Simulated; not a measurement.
Results at the PBE0-D4/def2-TZVP geometry: HOMO–LUMO gap (ωB97M-V/def2-TZVPP) 10.45 eV; HOMO–LUMO gap (B3LYP/def2-TZVPP) 6.28 eV; HOMO energy (PBE0/def2-TZVPP) -6.80 eV.

Each molecule was computed in one conformer, which needn't be the lowest.

Question: Which molecule gave them?
A. `B/C=C(/B)CF`
B. `C[S][SnH2][CH3]`
C. `BC(C)(C)Cl`
D. `SC[CH2][SnH3]`

Answer: D. The others give `BC(C)(C)Cl`: 12.40, 7.68, -8.49; `B/C=C(/B)CF`: 9.69, 5.20, -7.68; `C[S][SnH2][CH3]`: 10.23, 5.98, -6.57.

B3LYP here is the variant with VWN-RPA as its local correlation; programs differ in this.

Wall-clock time of a run on species here: PBE0-D4/def2-TZVP vibrational analysis, 2.2 min. It ran on 4 threads (processor not recorded). Development build of the program.
